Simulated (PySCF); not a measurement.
HCdFS, singlet, at a GFN2-xTB geometry (such geometries of metal compounds can be far from the true shape) (core potentials on Cd); PySCF with HF/def2-SVP, ddCOSMO(tetrahydrofuran).

Here is a job for PySCF.
```python
from pyscf import gto, scf, solvent

mol = gto.M(
    atom='''
Cd    0.27237785   -0.13884116    0.38956985
F    -0.36381088   -1.97634073    0.10467599
S    -0.61002898    1.37195062   -1.17925333
H    -0.03937530    2.50023252   -0.77338336
''',
    basis='def2-svp',
    ecp={'Cd': 'def2-svp'},
    verbose=4,
)

mf = scf.RHF(mol)
mf = mf.ddCOSMO()
mf.with_solvent.eps = 7.4257
mf.kernel()
```

Problem. Write the output that PySCF gives for this input, abridged.

Solution. 
```
PySCF version 2.14.0

[INPUT] verbose = 4
[INPUT] num. atoms = 4
[INPUT] num. electrons = 46
[INPUT] charge = 0
[INPUT] spin (= nelec alpha-beta = 2S) = 0
[INPUT] symmetry False subgroup None
[INPUT] Mole.unit = angstrom
[INPUT] Symbol           X                Y                Z      unit          X                Y                Z       unit  Magmom
[INPUT]  1 Cd     0.272377850000  -0.138841160000   0.389569850000 AA    0.514719538898  -0.262371767217   0.736180322888 Bohr   0.0
[INPUT]  2 F     -0.363810880000  -1.976340730000   0.104675990000 AA   -0.687502924337  -3.734742708523   0.197808952918 Bohr   0.0
[INPUT]  3 S     -0.610028980000   1.371950620000  -1.179253330000 AA   -1.152787700248   2.592610928227  -2.228465825181 Bohr   0.0
[INPUT]  4 H     -0.039375300000   2.500232520000  -0.773383360000 AA   -0.074408533073   4.724754710531  -1.461482739696 Bohr   0.0

nuclear repulsion = 152.79228199295
number of shells = 28
number of NR pGTOs = 124
number of NR cGTOs = 68
basis = def2-svp
ecp = {'Cd': 'def2-svp'}

******** <class 'pyscf.solvent._attach_solvent.ddCOSMORHF'> ********
method = ddCOSMORHF
initial guess = minao
damping factor = 0
level_shift factor = 0
DIIS = <class 'pyscf.scf.diis.CDIIS'>
diis_start_cycle = 1
diis_space = 8
diis_damp = 0
SCF conv_tol = 1e-09
SCF conv_tol_grad = None
SCF max_cycles = 50
direct_scf = True
direct_scf_tol = 1e-13
******** <class 'pyscf.solvent.ddcosmo.ddCOSMO'> ********
lebedev_order = 17 (110 grids per sphere)
lmax = 6
eta = 0.1
eps = 7.4257
frozen = False
equilibrium_solvation = False
radial grids:
    Treutler-Ahlrichs [JCP 102, 346 (1995); DOI:10.1063/1.469408] (M4) radial grids

becke partition: Becke, JCP 88, 2547 (1988); DOI:10.1063/1.454033
pruning grids: <function nwchem_prune>
grids dens level: 3
symmetrized grids: False
atomic radii adjust function: <function treutler_atomic_radii_adjust>
Set gradient conv threshold to 3.16228e-05
Initial guess from minao.
tot grids = 65340
ddCOSMO E_diel = -0.367027576878491
Solvent Energy = -0.367027576878491
init E= -649.768317774749
  HOMO = -0.371647112165725  LUMO = -0.236526793671906  gap/eV = 3.67681
ddCOSMO E_diel = -0.0576055394987304
Solvent Energy = -0.0576055394987304
cycle= 1 E= -663.852910684017  delta_E= -14.1  |g|= 1.39  |ddm|= 3.17
  HOMO = -0.26341952313195  LUMO = 0.0753893918395434  gap/eV = 9.21946
ddCOSMO E_diel = -0.0780708573012269
Solvent Energy = -0.0780708573012269
cycle= 2 E= -664.16701079626  delta_E= -0.314  |g|= 0.699  |ddm|= 2.15
  HOMO = -0.33846791364945  LUMO = 0.0621651511869743  gap/eV = 10.90178
ddCOSMO E_diel = -0.0800433692184539
Solvent Energy = -0.0800433692184539
cycle= 3 E= -664.251552219323  delta_E= -0.0845  |g|= 0.0665  |ddm|= 0.588
  HOMO = -0.333449404208623  LUMO = 0.0669134252972867  gap/eV = 10.89443
ddCOSMO E_diel = -0.0855594278528891
Solvent Energy = -0.0855594278528891
cycle= 4 E= -664.255175569046  delta_E= -0.00362  |g|= 0.0299  |ddm|= 0.161
  HOMO = -0.329735772153985  LUMO = 0.0680352857630808  gap/eV = 10.82390
ddCOSMO E_diel = -0.088575826008809
Solvent Energy = -0.088575826008809
cycle= 5 E= -664.255959275708  delta_E= -0.000784  |g|= 0.0149  |ddm|= 0.0747
  HOMO = -0.327222268870161  LUMO = 0.0685015774033957  gap/eV = 10.76819
ddCOSMO E_diel = -0.0904909615891219
Solvent Energy = -0.0904909615891219
cycle= 6 E= -664.256190586599  delta_E= -0.000231  |g|= 0.00313  |ddm|= 0.0544
  HOMO = -0.327093712666336  LUMO = 0.068257255053453  gap/eV = 10.75805
ddCOSMO E_diel = -0.0908875775592526
Solvent Energy = -0.0908875775592526
cycle= 7 E= -664.256202233222  delta_E= -1.16e-05  |g|= 0.000837  |ddm|= 0.0118
  HOMO = -0.326817365212271  LUMO = 0.0682826589618983  gap/eV = 10.75122
ddCOSMO E_diel = -0.0909484384690846
Solvent Energy = -0.0909484384690846
cycle= 8 E= -664.256202851953  delta_E= -6.19e-07  |g|= 0.000201  |ddm|= 0.00286
  HOMO = -0.326856155750484  LUMO = 0.0682876818812233  gap/eV = 10.75241
ddCOSMO E_diel = -0.0909529131691369
Solvent Energy = -0.0909529131691369
cycle= 9 E= -664.256202881524  delta_E= -2.96e-08  |g|= 5.96e-05  |ddm|= 0.000545
  HOMO = -0.326846440821342  LUMO = 0.0682866812947296  gap/eV = 10.75212
ddCOSMO E_diel = -0.0909529368820489
Solvent Energy = -0.0909529368820489
cycle= 10 E= -664.256202884564  delta_E= -3.04e-09  |g|= 1.51e-05  |ddm|= 0.000203
  HOMO = -0.326846655475742  LUMO = 0.0682865913298158  gap/eV = 10.75212
ddCOSMO E_diel = -0.0909525210007538
Solvent Energy = -0.0909525210007538
cycle= 11 E= -664.256202884762  delta_E= -1.98e-10  |g|= 4.58e-06  |ddm|= 4.82e-05
  HOMO = -0.326846511487444  LUMO = 0.0682865417235803  gap/eV = 10.75212
ddCOSMO E_diel = -0.0909523793414043
Solvent Energy = -0.0909523793414043
Extra cycle  E= -664.256202884775  delta_E= -1.3e-11  |g|= 1.9e-06  |ddm|= 9.01e-06
converged SCF energy = -664.256202884775
```
